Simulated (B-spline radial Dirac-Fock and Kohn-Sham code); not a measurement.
# Fm²⁺: non-radiative channels of the 4d5/2 vacancy

System: Fm²⁺ in the configuration 1s2 2s2 2p6 3s2 3p6 3d10 4s2 4p6 4d10 4f14 5s2 5p6 5d10 5f12 6s2 6p6, inside a Watson sphere of charge -2 and radius 2.2 Å (a model of the Madelung potential; inside it an electron's potential energy is raised by 13.1 eV).

These are calculated numbers from a B-spline atomic structure program; the model is one-electron (LDA, Dirac) transition rates at Dirac-Fock energies. Kinetic energies are configuration averages from the vacuum level; the two-hole energies are estimated from single-hole states.

```
transition  kinetic energy (eV)  width (meV)  share (%)
   N5-N7O2                    –          992       14.5
   N5-N7O3                    –          844       12.3
   N5-N6O5                    –          758       11.1
   N5-N7O4                    –          850       12.4
   N5-N7O5                    –         1470       21.5
   N5-N7P1                    –          173        2.5
   N5-N7P2                    –          151        2.2
   N5-O3O5                562.6          117        1.7
   N5-O4O5                685.1          119        1.7
   N5-O5O5                699.8          132        1.9
```

A dash stands for an energy that rests on an unreliable hole state.

Coster-Kronig rates are the weakest part of this model and often come out 1.5 to 2.5 times too large. The listed channels hold 82 % of the non-radiative rate. Summed by principal shells, of 6.85 eV in all: NNO 78.1 %, NOO 14.0 %, NNP 6.9 %, NOP 0.9 %.
